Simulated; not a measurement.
Vertical singlet–triplet gap (eV) of eight compounds of closed-shell metals: PBE beside CAM-B3LYP, computed with an electronic-structure code for isolated molecules in the bases named; differences from unrounded values. The eight are the first of their class met in an unordered collection, after screening for sound electronic states; none was chosen by its value. Functionals give these values as differences of separate SCF runs (ΔSCF), EOM-CCSD as a root; each molecule has one DFT geometry for both levels.

```
molecule                                                                                                                                     basis  CAM-B3LYP         PBE  difference
---------------------------------------------------------------------------------------------------------------------------------------  ---------  ---------  ----------  ----------
Ga(F)(Me)(OH) (CH4FGaO), SMILES [CH3][Ga]([OH])[F]                                                                                       def2-SVPD       6.88        6.03       -0.85
Be(SMe)(OSiH3) (CH6BeOSSi), SMILES C[S][Be][O][SiH3]                                                                                     def2-SVPD       4.85  (withheld)  (withheld)
BrClGaHO, SMILES [OH][Ga]([Cl])[Br]                                                                                                      def2-SVPD       5.71        4.94       -0.77
Al(H)2(OH)(MeCN) (C₂H₆AlNO), SMILES CC#N.[OH][AlH2] (of its parts, which are bonded in the computed structure), neutral, multiplicity 1  def2-SVPD       5.89        5.05       -0.84
Al(F)(GeH3)(OH) (AlFGeH4O), SMILES [GeH3][Al]([F])[OH]                                                                                   def2-SVPD       5.41        5.04       -0.38
Al(Br)(vinyl)(NH2) (C₂H₅AlBrN), SMILES C=[CH][Al]([NH2])[Br]                                                                             def2-SVPD       4.04  (withheld)  (withheld)
Al(NHMe)(OH)2 (CH6AlNO2), SMILES C[NH][Al]([OH])[OH]                                                                                     def2-SVPD       5.04        4.57       -0.47
AlH6NO2Si, SMILES N[SiH2][Al]([OH])[OH]                                                                                                  def2-SVPD       5.18  (withheld)  (withheld)
```

### Question
Complete the blanks. (The exact figures need the calculation; the answer reports its results.)

### Answer

- AlH6NO2Si, SMILES N[SiH2][Al]([OH])[OH], PBE: 4.69
- AlH6NO2Si, SMILES N[SiH2][Al]([OH])[OH], difference: -0.48
- Be(SMe)(OSiH3) (CH6BeOSSi), SMILES C[S][Be][O][SiH3], PBE: 4.53
- Be(SMe)(OSiH3) (CH6BeOSSi), SMILES C[S][Be][O][SiH3], difference: -0.32
- Al(Br)(vinyl)(NH2) (C₂H₅AlBrN), SMILES C=[CH][Al]([NH2])[Br], PBE: 4.03
- Al(Br)(vinyl)(NH2) (C₂H₅AlBrN), SMILES C=[CH][Al]([NH2])[Br], difference: -0.01

PBE lies below CAM-B3LYP in 8 and above it in 0 of the eight; the mean signed difference is -0.51 and the largest -0.85 eV.
